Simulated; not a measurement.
Species: Rg51+. Configuration: [Kr] 4d10 4f14 (not the ground configuration). Method: scalar-relativistic Kohn-Sham, PBEsol, spin-polarised, spherical densities, finite nucleus; Fermi nuclear charge, rms radius 6.05 fm (estimated from 0.836 A^(1/3) + 0.57 fm); computed with a radial shooting solver on a logarithmic mesh with Libxc functionals.

Radial electron density D(r) = 4 pi r^2 rho(r):

| r (bohr) | D(r) (e/bohr) |
|---|---|
| 0.001237 | 78.48 |
| 0.001406 | 87.96 |
| 0.001598 | 98.03 |
| 0.001816 | 108.5 |
| 0.002064 | 119.3 |
| 0.002346 | 130.1 |
| 0.002645 | 140.0 |
| 0.003006 | 149.8 |
| 0.003417 | 158.6 |
| 0.003883 | 165.9 |
| 0.004413 | 171.1 |
| 0.004976 | 173.8 |
| 0.005656 | 174.1 |
| 0.006428 | 171.8 |
| 0.007306 | 167.1 |
| 0.008303 | 160.8 |
| 0.009362 | 154.4 |
| 0.01064 | 148.5 |
| 0.01209 | 145.3 |
| 0.01374 | 146.6 |
| 0.01562 | 153.4 |
| 0.01761 | 165.2 |
| 0.02002 | 182.2 |
| 0.02275 | 201.1 |
| 0.02586 | 218.0 |
| 0.02939 | 228.4 |
| 0.0334 | 229.2 |
| 0.03766 | 220.7 |
| 0.0428 | 204.9 |
| 0.04865 | 188.9 |
| 0.05529 | 180.2 |
| 0.06284 | 183.9 |
| 0.07085 | 197.7 |
| 0.08053 | 215.6 |
| 0.09153 | 225.2 |
| 0.104 | 218.0 |
| 0.1182 | 194.8 |
| 0.1333 | 168.4 |
| 0.1515 | 149.5 |
| 0.1722 | 147.6 |
| 0.1957 | 157.6 |
| 0.2224 | 164.4 |
| 0.2508 | 155.9 |
| 0.285 | 128.0 |
| 0.324 | 89.18 |
| 0.3682 | 51.89 |
| 0.4185 | 24.86 |
| 0.4756 | 9.647 |
| 0.5363 | 3.221 |
| 0.6095 | 0.7808 |
| 0.6927 | 0.1423 |
| 0.7873 | 0.01881 |
| 0.8948 | 0.001731 |
| 1.009 | 0.0001275 |

D(r) has 4 maxima, at r = 0.00539, 0.0316, 0.0930, 0.222 bohr, and minima at 0.0125, 0.0566, 0.164 bohr, inside which lie 1.78, 10.53, 30.81 electrons.

The calculation behind this needed 0.2 s (wall time) on one thread (processor not recorded).
